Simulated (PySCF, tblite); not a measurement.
Isomers of C7H8N (doublet state). All values are computed: GFN2-xTB (tblite) harmonic vibrations without scaling, gas phase. The method is semi-empirical: single wavenumbers can be off by several per cent or more. One conformer each. Open shells enter through the occupations alone, without spin polarisation, and single modes of such species can be off by tens of per cent.

Electronic energies: B3LYP/pcH-1 single points on the GFN2-xTB geometries (PySCF, gas phase).

```csv
SMILES,"electronic energy, lowest = 0 (kJ/mol)"
[H]/N=C/[C@H](C)C#C[C]=C,331.3
C=C[CH]n1cccc1,98.9
C=C(/C=[C]\C#N)CC,211.1
C#C[C@@H]1[C]=CCN1C,453.6
C#C[C]1CC=NCC1,244.1
N[CH]c1ccccc1,0.0
N#C[C]1CC=CCC1,96.3
```

Question: How do GFN2-xTB zero-point energies change the relative energies?

Answer: 
```csv
SMILES,ZPE (kJ/mol),of it from modes above 1550 cm⁻¹,electronic (kJ/mol),"with ZPE, lowest = 0 (kJ/mol)",lowest mode (cm⁻¹),rings
N[CH]c1ccccc1,336.7,170.6,0.0,0.0,115,1
N#C[C]1CC=CCC1,336.9,165.9,96.3,96.5,52,1
C=C[CH]n1cccc1,334.3,150.2,98.9,96.5,94,1
C=C(/C=[C]\C#N)CC,327.3,178.8,211.1,201.6,46,0
C#C[C]1CC=NCC1,331.4,167.2,244.1,238.8,67,1
[H]/N=C/[C@H](C)C#C[C]=C,319.3,179.2,331.3,313.9,44,0
C#C[C@@H]1[C]=CCN1C,328.5,167.1,453.6,445.4,43,1
```

The zero-point energies span 17.6 kJ/mol, from `[H]/N=C/[C@H](C)C#C[C]=C` to `N#C[C]1CC=CCC1`. The order is unchanged, ties at the printed digit aside.

Question: And how do the electronic energies of GFN2-xTB itself compare?

Answer: `N[CH]c1ccccc1` 0.0; `N#C[C]1CC=CCC1` 94.0; `C=C[CH]n1cccc1` 15.8; `C=C(/C=[C]\C#N)CC` 244.0; `C#C[C]1CC=NCC1` 168.3; `[H]/N=C/[C@H](C)C#C[C]=C` 338.2; `C#C[C@@H]1[C]=CCN1C` 350.8 kJ/mol, lowest = 0. Against the energies above, taken from the same isomer `N[CH]c1ccccc1`, the largest difference is 102.8 kJ/mol.

Question: What do entropy and thermal enthalpy add at 298.15 K and 1 bar (rigid rotor, harmonic oscillator, one conformer each)?

Answer: 
```
                  SMILES  point group  symmetry number  S (J/(mol K))  H − H(0) (kJ/mol)  ZPE + H − H(0) − TS (kJ/mol)
           N[CH]c1ccccc1           C1                1          352.7              21.69                         253.3
          N#C[C]1CC=CCC1           C1                1          365.3              22.31                         250.3
          C=C[CH]n1cccc1           Cs                1          358.0              21.93                         249.5
       C=C(/C=[C]\C#N)CC           C1                1          405.1              26.98                         233.5
          C#C[C]1CC=NCC1           C1                1          368.5              23.25                         244.8
[H]/N=C/[C@H](C)C#C[C]=C           C1                1          425.0              29.71                         222.3
     C#C[C@@H]1[C]=CCN1C           C1                1          377.7              24.18                         240.1
```

S holds R ln(2S + 1) for the spin.

Wall-clock times with 16 atoms in the input: PySCF (7 runs), 60 to 84 s each. They ran on one thread of various Arm Neoverse and Intel Xeon processors. Each time covers all that its run computed. The hosts were shared with other jobs, which can slow a run.
